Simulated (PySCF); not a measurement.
In(AsH3)Me3, C₃H₁₂AsIn.
Structure used (PBE0-D3(BJ)/def2-SVP), in Å, numbered top down from 1:
```
atom  x, y, z in Å
In1   -0.013   -0.004   -0.695
As2    0.019   -0.017    2.307
H3     0.751    1.092    3.038
H4     0.638   -1.145    3.109
H5    -1.243    0.074    3.143
C6     2.165    0.013   -0.850
H7     2.459   -0.086   -1.908
H8     2.613   -0.831   -0.303
H9     2.594    0.951   -0.468
C10   -1.113    1.877   -0.823
H11   -1.146    2.212   -1.872
H12   -0.625    2.671   -0.237
H13   -2.150    1.765   -0.473
C14   -1.096   -1.886   -0.911
H15   -2.042   -1.869   -0.349
H16   -0.496   -2.743   -0.569
H17   -1.343   -2.048   -1.973
```

The calculation used PBE0-D3(BJ)/def2-SVP geometry optimisation, gas phase, def2 core potentials past Kr (PySCF 2.14.0).

Problem. Which atoms are bound to In1, and at what distances?

Solution. 4 atoms: C14 2.182 Å, C10 2.183 Å, C6 2.183 Å, As2 3.002 Å. The nearest atom not counted as bound is H17, at 2.75 Å (others tie with it).

Problem. List the angles at In1.

Solution. 
```csv
angle,degrees,distance of the outer atoms (Å)
C6–In1–C14,119.7,3.77
C6–In1–C10,119.5,3.77
C10–In1–C14,119.1,3.76
As2–In1–C14,95.8,3.89
As2–In1–C10,93.9,3.83
As2–In1–C6,93.5,3.82
```

Problem. Describe the arrangement about In1 in numbers.

Solution. Angles from 93.5° to 119.7°; τ4 = (360° − α − β)/141° = 0.86 with α and β the two widest (0 for a square, 1 for a tetrahedron).

Problem. What are the other bond lengths?

Solution. As2–H3, As2–H4, As2–H5 1.516 Å; C6–H7 and 8 like bonds 1.101 Å.

Point group: near C3, missed by 0.14 Å at most; the miss may be what the optimiser left on a soft mode. Charge 0, singlet. No frequency check.

The PBE0-D3(BJ)/def2-SVP geometry optimisation behind this (17 atoms in its input) needed 3.5 min (wall time) on one thread of Arm Neoverse N1, with a peak memory of 0.64 GiB. The host was shared with other jobs.
